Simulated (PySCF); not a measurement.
Cl4F2In2, singlet, geometry from GFN2-xTB (such geometries of metal compounds can be far from the true shape) (all electrons, no relativity); HF/3-21G (PySCF).

PySCF was given this input:
```python
from pyscf import gto, scf

mol = gto.M(
    atom='''
In    1.758312   -0.009958   -0.011567
In   -1.758312    0.009958    0.011567
F     0.007833    1.390074   -0.006021
Cl    2.461676   -0.004584    2.144354
Cl    2.433146   -0.023138   -2.176553
F    -0.007833   -1.390074    0.006021
Cl   -2.433146    0.023138    2.176553
Cl   -2.461676    0.004584   -2.144354
''',
    basis='3-21g',
    charge=0,
    spin=0,
    verbose=4,
    symmetry=True,
    symmetry_subgroup='C2v',
)

mf = scf.RHF(mol)
mf.kernel()
mf.analyze()
```

### Question
Predict the main parts of the log of this PySCF run.

### Answer

```
PySCF version 2.14.0

[INPUT] verbose = 4
[INPUT] num. atoms = 8
[INPUT] num. electrons = 184
[INPUT] charge = 0
[INPUT] spin (= nelec alpha-beta = 2S) = 0
[INPUT] symmetry True subgroup C2v
[INPUT] Mole.unit = angstrom
[INPUT] Symbol           X                Y                Z      unit          X                Y                Z       unit  Magmom
[...]
nuclear repulsion = 2306.22639573144
point group symmetry = D2h, use subgroup C2v
symmetry origin: [-7.72329061e-17 -1.50845520e-19  0.00000000e+00]
symmetry axis x: [-0.00563484 -0.99997474  0.00433108]
symmetry axis y: [0.00660228 0.00429385 0.99996899]
symmetry axis z: [ 0.99996233 -0.00566326 -0.00657792]
num. orbitals of irrep A1 = 57
num. orbitals of irrep A2 = 12
num. orbitals of irrep B1 = 27
num. orbitals of irrep B2 = 36
number of shells = 64
number of NR pGTOs = 300
number of NR cGTOs = 132
basis = 3-21g
ecp = {}

******** <class 'pyscf.scf.hf_symm.SymAdaptedRHF'> ********
method = SymAdaptedRHF
initial guess = minao
damping factor = 0
level_shift factor = 0
DIIS = <class 'pyscf.scf.diis.CDIIS'>
diis_start_cycle = 1
diis_space = 8
diis_damp = 0
SCF conv_tol = 1e-09
SCF conv_tol_grad = None
SCF max_cycles = 50
direct_scf = True
direct_scf_tol = 1e-13
Freeze 0 electrons in irreps []
    184 free electrons in irreps A1 A2 B1 B2
Set gradient conv threshold to 3.16228e-05
Initial guess from minao.
init E= -13431.9153288409
HOMO (B2) = -0.496610538121075  LUMO (A1) = -0.15052893236049  gap/eV = 9.41736
cycle= 1 E= -13456.761999415  delta_E= -24.8  |g|= 0.743  |ddm|= 2.93
HOMO (B2) = -0.473421493591093  LUMO (A1) = -0.0169310789013317  gap/eV = 12.42174
cycle= 2 E= -13456.8530987297  delta_E= -0.0911  |g|= 0.421  |ddm|=  1.1
HOMO (B2) = -0.485526111850469  LUMO (A1) = -0.0115949618170186  gap/eV = 12.89632
cycle= 3 E= -13456.8776063989  delta_E= -0.0245  |g|= 0.037  |ddm|= 0.281
HOMO (B2) = -0.487246912662416  LUMO (A1) = -0.00484398336166691  gap/eV = 13.12685
cycle= 4 E= -13456.8782012079  delta_E= -0.000595  |g|= 0.0123  |ddm|= 0.0723
HOMO (B2) = -0.484953506902274  LUMO (A1) = -0.00447302387556547  gap/eV = 13.07454
cycle= 5 E= -13456.8782548849  delta_E= -5.37e-05  |g|= 0.00231  |ddm|= 0.0208
HOMO (B2) = -0.485148332665258  LUMO (A1) = -0.00477308687186051  gap/eV = 13.07168
cycle= 6 E= -13456.8782590321  delta_E= -4.15e-06  |g|= 0.000574  |ddm|= 0.00651
HOMO (B2) = -0.485110746899435  LUMO (A1) = -0.00476613114506863  gap/eV = 13.07084
cycle= 7 E= -13456.8782593685  delta_E= -3.36e-07  |g|= 0.000121  |ddm|= 0.00191
HOMO (B2) = -0.485100029258241  LUMO (A1) = -0.00477560937962318  gap/eV = 13.07029
cycle= 8 E= -13456.8782593844  delta_E= -1.59e-08  |g|= 1.8e-05  |ddm|= 0.000453
HOMO (B2) = -0.485099057279028  LUMO (A1) = -0.00477639764648874  gap/eV = 13.07025
cycle= 9 E= -13456.8782593847  delta_E= -3.42e-10  |g|= 3.67e-06  |ddm|= 6.49e-05
HOMO (B2) = -0.485098928675634  LUMO (A1) = -0.00477642724163907  gap/eV = 13.07024
Extra cycle  E= -13456.8782593848  delta_E= -3.46e-11  |g|= 1.5e-06  |ddm|= 7.27e-06
converged SCF energy = -13456.8782593848
**** SCF Summaries ****
Total Energy =                      -13456.878259384782723
Nuclear Repulsion Energy =            2306.226395731444427
One-electron Energy =               -23193.798705879235058
Two-electron Energy =                 7430.694050763007908
Two-electron Coulomb Energy =         7868.804341327640032
DFT Exchange-Correlation Energy =     -438.110290564632123
HOMO-LUMO gap [eV] =                    13.070241000612427
Wave-function symmetry = A1
occupancy for each irrep:     A1   A2   B1   B2
                              40    9   18   25
**** MO energy ****
[...]
 ** Mulliken pop on meta-lowdin orthogonal AOs  **
 ** Mulliken pop  **
 ** Mulliken atomic charges  **
charge of    0In =      1.19111
charge of    1In =      1.19111
charge of    2F =     -0.50588
charge of    3Cl =     -0.34262
charge of    4Cl =     -0.34262
charge of    5F =     -0.50588
charge of    6Cl =     -0.34262
charge of    7Cl =     -0.34262
Dipole moment(X, Y, Z, Debye): -0.00000,  0.00000,  0.00000
```
